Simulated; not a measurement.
Energy difference R1 → P1, each structure at its B3LYP-D3(BJ)/def2-TZVP stationary point, reached from a drawn start; harmonic modes at that level show minima.
R1, AlBClH5O (SMILES B[O][AlH2-][ClH+]) (charge 0, multiplicity 1, Z-matrix in Å and degrees):
```
O
B 1 1.3161
H 2 1.1957 1 123.43
H 2 1.2347 3 116.67 1 -180.00
Al 1 1.7430 2 145.78 3 -179.99
H 4 1.5171 2 114.63 3 -179.99
Cl 6 1.3245 4 163.94 2 0.00
H 5 1.5710 1 115.13 2 -101.47
H 5 1.5710 8 125.09 1 154.50
```
P1, AlBClH5O (SMILES BO.[AlH2][Cl]) (charge 0, multiplicity 1):
```xyz
9

Al    -1.4589     0.2608    -0.0926
Cl    -1.4584    -0.6331    -2.0146
H     -0.6936     1.6506    -0.0044
H     -2.4992    -0.2161     0.9791
O      1.7597     0.5583    -0.0838
B      1.2561    -0.6060     0.3093
H      1.1019     1.2757    -0.1306
H      0.0754    -0.7047     0.6403
H      1.9170    -1.5854     0.3975
```

P less R. No zero-point or thermal terms. One arrangement of each flexible species, with no search for the lowest. No counterpoise correction.

Frozen-core correlation throughout.

Programs: an electronic-structure code with Gaussian orbitals. All values are computed, each at the level named.

Total energies in hartree:

```csv
structure,PBE/def2-TZVPPD,PBE0/def2-TZVPPD,CCSD(T)/aug-cc-pV(T+d)Z
R1,-805.393109,-805.463514,-804.756576
P1,-805.403500,-805.475072,-804.765084
```

**Question.** Work out the reaction energy at each level in kcal/mol (1 hartree = 627.50947 kcal/mol), and say how far PBE/def2-TZVPPD lies from CCSD(T)/aug-cc-pV(T+d)Z.

**Answer.** 
- PBE/def2-TZVPPD: (-805.403500) − (-805.393109) = -0.010391 hartree = -6.52 kcal/mol
- PBE0/def2-TZVPPD: (-805.475072) − (-805.463514) = -0.011558 hartree = -7.25 kcal/mol
- CCSD(T)/aug-cc-pV(T+d)Z: (-804.765084) − (-804.756576) = -0.008508 hartree = -5.34 kcal/mol
PBE/def2-TZVPPD less CCSD(T)/aug-cc-pV(T+d)Z: -1.18 kcal/mol. CCSD(T)/aug-cc-pV(T+d)Z is the level counted from, the highest shown, and no exact or measured value.
